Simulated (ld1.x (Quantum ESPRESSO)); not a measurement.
# Building the TM potential for germanium (revPBE, scalar-relativistic).

ld1.x (Quantum ESPRESSO) 7.5 was run on this input:

```
&input
   title='Ge', zed=32., rel=1, dft='REVPBE', iswitch=3,
   config='[Ar] 3d10 4s2 4p1',
   nld=3, rlderiv=1.80, eminld=-5.0, emaxld=5.0, deld=0.02
 /
 &inputp
   pseudotype=2, tm=.true., lloc=1,
   nlcc=.true., new_core_ps=.true., rcore=0.65,
   file_pseudopw='Ge.UPF', file_wfcaegen='ae.wfc', file_wfcncgen='nc.wfc', file_beta='beta', file_chi='chi'
 /
3
4S  1  0   2.00   0.00  1.40  1.40  0.0
3D  3  2  10.00   0.00  0.85  0.85  0.0
4P  2  1   1.00   0.00  1.65  1.65  0.0
 &test
   configts(1)='3d10 4s2 4p1'
 /
```

Command:

```bash
ld1.x < Ge.in > Ge.out
```

The program printed (shortened: banner, matrices, multipoles, cross overlaps and the repeated all-electron block are left out):

```
Program LD1 v.7.5
     --------------------------- All-electron run ----------------------------

     Ge
     scalar relativistic calculation

     atomic number is 32.00
     dft =REVPBE   lsd =0 sic =0 latt =0  beta=0.20 tr2=1.0E-14
     Exchange-correlation= REVPBE
                           (   1   4   4   4   0   0   0)
     mesh =1207 r(mesh) = 100.41023 a.u. xmin = -7.00 dx = 0.01250
     1 Ry =  13.60569312 eV, c = 137.03599908

     n l     nl                  e(Ry)          e(Ha)          e(eV)
     1 0     1S 1( 2.00)      -806.3555      -403.1778    -10971.0260
     2 0     2S 1( 2.00)      -101.4972       -50.7486     -1380.9399
     2 1     2P 1( 6.00)       -88.7598       -44.3799     -1207.6391
     3 0     3S 1( 2.00)       -13.0514        -6.5257      -177.5729
     3 1     3P 1( 6.00)        -9.1609        -4.5804      -124.6399
     3 2     3D 1(10.00)        -2.8122        -1.4061       -38.2619
     4 0     4S 1( 2.00)        -1.4536        -0.7268       -19.7769
     4 1     4P 1( 1.00)        -0.8214        -0.4107       -11.1756

     final scf error:  5.6E-15 reached in  36 iterations

     Etot =   -4197.448524 Ry,   -2098.724262 Ha,  -57109.196512 eV

     Ekin =    4273.539531 Ry,    2136.769766 Ha,   58144.467412 eV
     Encl =  -10095.736074 Ry,   -5047.868037 Ha, -137359.486870 eV
     Eh   =    1783.639743 Ry,     891.819871 Ha,   24267.654979 eV
     Exc  =    -158.891724 Ry,     -79.445862 Ha,   -2161.832033 eV

     normalization and overlap integrals

     s(1S/1S) =  1.000000  <r> =   0.0470  <r2> =    0.0030  r(max) =   0.0309
     s(2S/2S) =  1.000000  <r> =   0.2100  <r2> =    0.0520  r(max) =   0.1754
     s(2P/2P) =  1.000000  <r> =   0.1837  <r2> =    0.0414  r(max) =   0.1418
     s(3S/3S) =  1.000000  <r> =   0.6241  <r2> =    0.4493  r(max) =   0.5402
     s(3P/3P) =  1.000000  <r> =   0.6469  <r2> =    0.4927  r(max) =   0.5402
     s(3D/3D) =  1.000000  <r> =   0.7346  <r2> =    0.6915  r(max) =   0.5012
     s(4S/4S) =  1.000000  <r> =   2.0316  <r2> =    4.7302  r(max) =   1.7062
     s(4P/4P) =  1.000000  <r> =   2.5592  <r2> =    7.6181  r(max) =   2.0839

     ------------------------ End of All-electron run ------------------------

     --------------------- Generating NC pseudopotential ---------------------

      Generating local pot.: lloc=1, matching radius rcloc =   1.6500

      Computing core charge for nlcc:

       r > 0.65 : true rho core
      Core charge pseudized with two Bessel functions
      Integrated core pseudo-charge :  10.13

      Wfc   4S  rcut= 1.397  Using Troullier-Martins method

      Wfc   3D  rcut= 0.847  Using Troullier-Martins method

     ------------------- End of pseudopotential generation -------------------

     Computing logarithmic derivative in   1.80495
     Computing logarithmic derivative in   1.80495
     Computing the partial wave expansion
     R is outside the sphere for l=    0 j= 0.00
       no projector for channel:   1
     R is outside the sphere for l=    2 j= 0.00

     ---------------------- Testing the pseudopotential ----------------------

     Ge
     scalar relativistic calculation

     atomic number is 32.00   valence charge is 14.00
     dft =REVPBE   lsd =0 sic =0 latt =0  beta=0.20 tr2=1.0E-14
     mesh =1207 r(mesh) = 100.41023 xmin = -7.00 dx = 0.01250

     n l     nl             e AE (Ry)        e PS (Ry)    De AE-PS (Ry)
     3 2     3D   1(10.00)       -2.81219       -2.81223        0.00004
     1 0     4S   1( 2.00)       -1.45358       -1.45357       -0.00000
     2 1     4P   1( 1.00)       -0.82139       -0.82139       -0.00000

     eps = 5.8E-15  iter = 11

     Etot =   -4197.448524 Ry,   -2098.724262 Ha,  -57109.196512 eV
     Etotps =  -213.658570 Ry,    -106.829285 Ha,   -2906.972941 eV

     Ekin =     266.522203 Ry,     133.261101 Ha,    3626.219303 eV
     Encl =    -314.034003 Ry,    -157.017001 Ha,   -4272.650272 eV
     Ehrt =     159.412569 Ry,      79.706284 Ha,    2168.918488 eV
     Ecxc =     -58.704938 Ry,     -29.352469 Ha,    -798.721365 eV
     (Ecc =     -25.900423 Ry,     -12.950211 Ha,    -352.393206 eV)
     Epseu=    -266.854402 Ry,    -133.427201 Ha,   -3630.739096 eV

     ---------------------- End of pseudopotential test ----------------------
```

Generation and configuration tests took about 1.4 s on one core of a shared server CPU.

Transferability test of the new file with ld1.x, input:

```
&input
   title='Ge', zed=32., rel=1, dft='REVPBE', iswitch=2,
   config='[Ar] 3d10 4s2 4p1'
 /
 &test
   file_pseudo='Ge.UPF', nconf=8,
   configts(1)='3d10 4s2 4p1',
   configts(2)='3d10 4s2 4p2',
   configts(3)='3d10 4s2 4p0',
   configts(4)='3d10 4s1 4p0',
   configts(5)='3d10 4s1 4p2',
   configts(6)='3d10 4s2 4p2.3',
   configts(7)='3d10 4s1 4p3',
   configts(8)='3d10 4s0 4p4'
 /
```

```bash
ld1.x < Ge.test.in > Ge.test.out
```

Pseudopotential blocks of its output, shortened (energy terms left out; the distinct warnings before each block abridged to one line each):

```
     ---------------------- Testing the pseudopotential ----------------------

     n l     nl             e AE (Ry)        e PS (Ry)    De AE-PS (Ry)
     3 2     3D   1(10.00)       -2.81219       -2.81223        0.00004
     1 0     4S   1( 2.00)       -1.45358       -1.45358       -0.00000
     2 1     4P   1( 1.00)       -0.82139       -0.82139       -0.00000

     eps = 3.8E-15  iter = 10

     Etot =   -4197.448524 Ry,   -2098.724262 Ha,  -57109.196512 eV
     Etotps =  -213.658573 Ry,    -106.829286 Ha,   -2906.972975 eV

     ---------------------- End of pseudopotential test ----------------------

          BEWARE! Errors in PS-KS equations
     ---------------------- Testing the pseudopotential ----------------------

     n l     nl             e AE (Ry)        e PS (Ry)    De AE-PS (Ry)
     3 2     3D   1(10.00)       -2.15060       -2.15466        0.00406
     1 0     4S   1( 2.00)       -0.85751       -0.85748       -0.00004
     2 1     4P   1( 2.00)       -0.28304       -0.28306        0.00002

     eps = 2.4E-15  iter = 14

     Etot =   -4197.991708 Ry,   -2098.995854 Ha,  -57116.586916 eV
     Etotps =  -214.201815 Ry,    -107.100908 Ha,   -2914.364164 eV
     dEtot_ae =      -0.543185 Ry
     dEtot_ps =      -0.543242 Ry,   Delta E=       0.000058 Ry

     ---------------------- End of pseudopotential test ----------------------

          ---------------------- Testing the pseudopotential ----------------------

     n l     nl             e AE (Ry)        e PS (Ry)    De AE-PS (Ry)
     3 2     3D   1(10.00)       -3.61049       -3.60500       -0.00549  !
     1 0     4S   1( 2.00)       -2.14018       -2.14115        0.00097
     2 1     4P   1( 0.00)       -1.44754       -1.44845        0.00091

     eps = 3.8E-16  iter =  9

     Etot =   -4196.320195 Ry,   -2098.160097 Ha,  -57093.844817 eV
     Etotps =  -212.529787 Ry,    -106.264893 Ha,   -2891.615060 eV
     dEtot_ae =       1.128329 Ry
     dEtot_ps =       1.128786 Ry,   Delta E=      -0.000457 Ry

     ---------------------- End of pseudopotential test ----------------------

          Warning: n=3, l=2 expected 0 nodes, found 1
     ---------------------- Testing the pseudopotential ----------------------

     n l     nl             e AE (Ry)        e PS (Ry)    De AE-PS (Ry)
     3 2     3D   1(10.00)       -4.63054       -4.62273       -0.00781  !
     1 0     4S   1( 1.00)       -2.95656       -2.95970        0.00314
     2 1     4P   1( 0.00)       -2.19564       -2.19939        0.00376

     eps = 1.3E-15  iter =  9

     Etot =   -4193.776057 Ry,   -2096.888028 Ha,  -57059.230058 eV
     Etotps =  -209.983323 Ry,    -104.991661 Ha,   -2856.968648 eV
     dEtot_ae =       3.672467 Ry
     dEtot_ps =       3.675250 Ry,   Delta E=      -0.002784 Ry

     ---------------------- End of pseudopotential test ----------------------

          ---------------------- Testing the pseudopotential ----------------------

     n l     nl             e AE (Ry)        e PS (Ry)    De AE-PS (Ry)
     3 2     3D   1(10.00)       -2.93985       -2.94325        0.00340
     1 0     4S   1( 1.00)       -1.52504       -1.52537        0.00033
     2 1     4P   1( 2.00)       -0.87928       -0.87929        0.00001

     eps = 5.1E-15  iter = 11

     Etot =   -4196.809426 Ry,   -2098.404713 Ha,  -57100.501144 eV
     Etotps =  -213.019255 Ry,    -106.509628 Ha,   -2898.274617 eV
     dEtot_ae =       0.639098 Ry
     dEtot_ps =       0.639318 Ry,   Delta E=      -0.000220 Ry

     ---------------------- End of pseudopotential test ----------------------

          ---------------------- Testing the pseudopotential ----------------------

     n l     nl             e AE (Ry)        e PS (Ry)    De AE-PS (Ry)
     3 2     3D   1(10.00)       -1.98778       -1.99250        0.00472
     1 0     4S   1( 2.00)       -0.70500       -0.70500       -0.00001
     2 1     4P   1( 2.30)       -0.14605       -0.14610        0.00005

     eps = 7.1E-15  iter = 20

     Etot =   -4198.055711 Ry,   -2099.027856 Ha,  -57117.457723 eV
     Etotps =  -214.265832 Ry,    -107.132916 Ha,   -2915.235160 eV
     dEtot_ae =      -0.607188 Ry
     dEtot_ps =      -0.607259 Ry,   Delta E=       0.000072 Ry

     ---------------------- End of pseudopotential test ----------------------

          ---------------------- Testing the pseudopotential ----------------------

     n l     nl             e AE (Ry)        e PS (Ry)    De AE-PS (Ry)
     3 2     3D   1(10.00)       -2.27885       -2.28611        0.00726  !
     1 0     4S   1( 1.00)       -0.92713       -0.92750        0.00037
     2 1     4P   1( 3.00)       -0.33406       -0.33407        0.00001

     eps = 1.0E-16  iter = 21

     Etot =   -4197.407752 Ry,   -2098.703876 Ha,  -57108.641782 eV
     Etotps =  -213.617649 Ry,    -106.808824 Ha,   -2906.416174 eV
     dEtot_ae =       0.040772 Ry
     dEtot_ps =       0.040924 Ry,   Delta E=      -0.000152 Ry

     ---------------------- End of pseudopotential test ----------------------

          ---------------------- Testing the pseudopotential ----------------------

     n l     nl             e AE (Ry)        e PS (Ry)    De AE-PS (Ry)
     3 2     3D   1(10.00)       -2.39858       -2.40871        0.01013  !
     1 0     4S   1( 0.00)       -0.98961       -0.99017        0.00056
     2 1     4P   1( 4.00)       -0.38022       -0.38015       -0.00007

     eps = 1.2E-15  iter = 19

     Etot =   -4196.806415 Ry,   -2098.403207 Ha,  -57100.460173 eV
     Etotps =  -213.015760 Ry,    -106.507880 Ha,   -2898.227057 eV
     dEtot_ae =       0.642109 Ry
     dEtot_ps =       0.642813 Ry,   Delta E=      -0.000704 Ry

     ---------------------- End of pseudopotential test ----------------------
```
